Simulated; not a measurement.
One change: `COB(N)S` becomes `C[O][In]([NH2])[SH]`.

PBE0-D4/def2-TZVP geometries, multiplicity 1. Each molecule was computed in one conformer, which needn't be the lowest.

Elements past krypton have def2 core potentials.

```
                               property  `COB(N)S`
HOMO–LUMO gap (ωB97M-V/def2-TZVPP) / eV      11.45
  HOMO–LUMO gap (B3LYP/def2-TZVPP) / eV       7.15
      LUMO energy (PBE/def2-TZVPP) / eV      -0.23
   HOMO–LUMO gap (PBE0/def2-TZVPP) / eV       7.72
  LUMO energy (ωB97M-V/def2-TZVPP) / eV       2.15
  HOMO energy (ωB97M-V/def2-TZVPP) / eV      -9.30
```

**Question.** Give the same properties after the change, and the shifts. (Estimate.)

**Answer.** The program gave:
```
                               property  `C[O][In]([NH2])[SH]`  shift
HOMO–LUMO gap (ωB97M-V/def2-TZVPP) / eV                  10.11  -1.34
  HOMO–LUMO gap (B3LYP/def2-TZVPP) / eV                   5.47  -1.68
      LUMO energy (PBE/def2-TZVPP) / eV                  -2.22  -1.99
   HOMO–LUMO gap (PBE0/def2-TZVPP) / eV                   6.03  -1.69
  LUMO energy (ωB97M-V/def2-TZVPP) / eV                   0.41  -1.74
  HOMO energy (ωB97M-V/def2-TZVPP) / eV                  -9.69  -0.39
```

With PBE0 the HOMO falls by 0.32 eV and the LUMO falls by 1.99 eV, so the gap narrows by about 1.67 eV. PBE moves the HOMO by -0.12 eV and ωB97M-V by -0.39 eV.

B3LYP here is the variant with VWN-RPA as its local correlation; programs differ in this.

Positive LUMOs are unbound, so they and the gaps depend on the basis.

Wall-clock times of runs on species here (11 atoms): PBE0-D4/def2-TZVPP single point (2 runs), 2.9 to 8.5 s each; B97M-V/def2-TZVPP single point (2 runs), 9.5 to 19 s each; wB97M-V/def2-TZVPP single point (2 runs), 11 to 27 s each; PBE0-D4/def2-TZVP relaxation (2 runs), 54 s to 4 min each; PBE0-D4/def2-TZVP vibrational analysis (2 runs), 2.3 to 6.7 min each. They ran on 4 threads of Arm Neoverse V1 (where recorded). Some hosts were shared, so the times are rough. The program was a development build.
